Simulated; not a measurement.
The uranium ion U+, configuration [Rn] 5f3 6f2 (not the ground configuration). Method: scalar-relativistic Kohn-Sham, TASK exchange with Perdew-Wang LDA correlation, spin-polarised, spherical densities, finite nucleus; open shells are filled with parallel spins first (spin-orbit coupling, left out, can overturn this in heavy ions); meta-GGA in the generalised Kohn-Sham scheme; Fermi nuclear charge, rms radius 5.8571 fm; computed with a radial shooting solver on a logarithmic mesh with Libxc functionals.

Normalised radial functions P(r) = r R(r), r in bohr:

r	6f up
0.001276	0.0000
0.002112	0.0000
0.003524	0.0000
0.005833	0.0000
0.009733	0.0000
0.01611	0.0001
0.02688	0.0004
0.04486	0.0020
0.07425	0.0080
0.1239	0.0241
0.2051	0.0432
0.3422	0.0277
0.5665	-0.0391
0.9453	-0.0839
1.565	-0.0387
2.611	0.0741
4.322	0.2815
7.212	0.4131
11.94	0.1692
19.92	0.0129

6f up: eigenvalue -2.696 eV, 2 radial nodes at r = 0.434, 1.91 bohr, <r> = 7.55 bohr, 90 % of the charge inside 10.7 bohr.

Empty levels of this run are not shown, since the potential may be unsettled where no density lies.

Run time: the calculation behind this took 0.47 s (wall time) on one thread (processor not recorded).
